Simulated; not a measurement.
Reactions of Al2H4O, SMILES `[AlH2][O][AlH2]`.

Computed with an electronic-structure code on PBE0-D4/def2-TZVP structures; ΔE is electronic, products minus reactants. CCSD(T)/CBS is the MP2 limit (def2-TZVPP, def2-QZVPP) plus CCSD(T) − MP2 in def2-TZVPP, frozen cores. This one scheme is used for every species. DFT in def2-TZVPP. For Se outer-core shells are correlated without core-valence functions, which leaves a few kJ/mol of doubt a bond. Scalar relativity is left out up to krypton. Each species was taken in one conformer, which may not be the lowest. Close contacts that the SMILES don't draw, and that count in the energies: S···Al 2.54 Å in `[AlH2][O]CS`.

```json
{"reaction": "`[AlH2][O][AlH2]` + `CCO` → `CC[O][AlH2]` + `[OH][AlH2]`", "PBE-D4 (kJ/mol)": "19", "MP2/CBS(def2) (kJ/mol)": "23", "r2SCAN-D4 (kJ/mol)": "22", "CCSD(T)/CBS(def2) (kJ/mol)": "24"}
{"reaction": "`[AlH2][O][AlH2]` + `C[Si](O)(F)Cl` → `C[Si](F)(Cl)[O][AlH2]` + `[OH][AlH2]`", "PBE-D4 (kJ/mol)": "-1", "MP2/CBS(def2) (kJ/mol)": "-3", "r2SCAN-D4 (kJ/mol)": "-1", "CCSD(T)/CBS(def2) (kJ/mol)": "-4"}
{"reaction": "`[AlH2][O][AlH2]` + `BS` → `B[S][AlH2]` + `[OH][AlH2]`", "PBE-D4 (kJ/mol)": "51", "MP2/CBS(def2) (kJ/mol)": "56", "r2SCAN-D4 (kJ/mol)": "61", "CCSD(T)/CBS(def2) (kJ/mol)": "58"}
{"reaction": "`[AlH2][O][AlH2]` + `NB(O)F` → `OB(F)[NH][AlH2]` + `[OH][AlH2]`", "PBE-D4 (kJ/mol)": "54", "MP2/CBS(def2) (kJ/mol)": "60", "r2SCAN-D4 (kJ/mol)": "59", "CCSD(T)/CBS(def2) (kJ/mol)": "59"}
{"reaction": "`[AlH2][O][AlH2]` + `OC[SiH](F)F` → `F[SiH](F)C[O][AlH2]` + `[OH][AlH2]`", "PBE-D4 (kJ/mol)": "18", "MP2/CBS(def2) (kJ/mol)": "20", "r2SCAN-D4 (kJ/mol)": "21", "CCSD(T)/CBS(def2) (kJ/mol)": "21"}
{"reaction": "`[AlH2][O][AlH2]` + `OCS` → `[AlH2][O]CS` + `[OH][AlH2]`", "PBE-D4 (kJ/mol)": "-16", "MP2/CBS(def2) (kJ/mol)": "-4", "r2SCAN-D4 (kJ/mol)": "-13", "CCSD(T)/CBS(def2) (kJ/mol)": "-2"}
{"reaction": "`[AlH2][O][AlH2]` + `N[SiH2]F` → `F[SiH2][NH][AlH2]` + `[OH][AlH2]`", "PBE-D4 (kJ/mol)": "52", "MP2/CBS(def2) (kJ/mol)": "57", "r2SCAN-D4 (kJ/mol)": "58", "CCSD(T)/CBS(def2) (kJ/mol)": "57"}
{"reaction": "`[AlH2][O][AlH2]` + `NCF` → `FC[NH][AlH2]` + `[OH][AlH2]`", "PBE-D4 (kJ/mol)": "64", "MP2/CBS(def2) (kJ/mol)": "70", "r2SCAN-D4 (kJ/mol)": "71", "CCSD(T)/CBS(def2) (kJ/mol)": "70"}
{"reaction": "`[AlH2][O][AlH2]` + `[SiH3]N[SiH3]` → `[AlH2][N]([SiH3])[SiH3]` + `[OH][AlH2]`", "PBE-D4 (kJ/mol)": "47", "MP2/CBS(def2) (kJ/mol)": "54", "r2SCAN-D4 (kJ/mol)": "55", "CCSD(T)/CBS(def2) (kJ/mol)": "54"}
{"reaction": "`[AlH2][O][AlH2]` + H₂Se → `[AlH2][SeH]` + `[OH][AlH2]`", "PBE-D4 (kJ/mol)": "24", "MP2/CBS(def2) (kJ/mol)": "31", "r2SCAN-D4 (kJ/mol)": "33", "CCSD(T)/CBS(def2) (kJ/mol)": "33"}
```

Largest T1 diagnostic: 0.015, for `BS`.

Wall-clock times of runs on species here (3 to 12 atoms): PBE-D4/def2-TZVPP single point (22 runs), 0.66 to 3.9 s each on 2 to 4 threads; PBE0-D4/def2-TZVPP single point (22 runs), 0.55 to 6 s each on 2 to 4 threads; MP2/def2-QZVPP single point (18 runs), 6 to 35 s each on 2 to 4 threads; CCSD(T)/def2-QZVPP single point (4 runs), 7.5 to 30 s each on 2 threads, plus one NVIDIA H100 GPU for one of the runs; CCSD(T)/def2-TZVPP single point (22 runs), 1.4 s to 7 min each on 2 to 4 threads, plus one NVIDIA H100 GPU for one of the runs; PBE0-D4/def2-TZVP vibrational analysis (19 runs), 4.5 s to 3.9 min each on 2 to 4 threads. They ran on various AMD EPYC, Arm Neoverse and Intel Xeon processors (where recorded). Some hosts and some GPUs were shared, so the times are rough. The program was a development build.
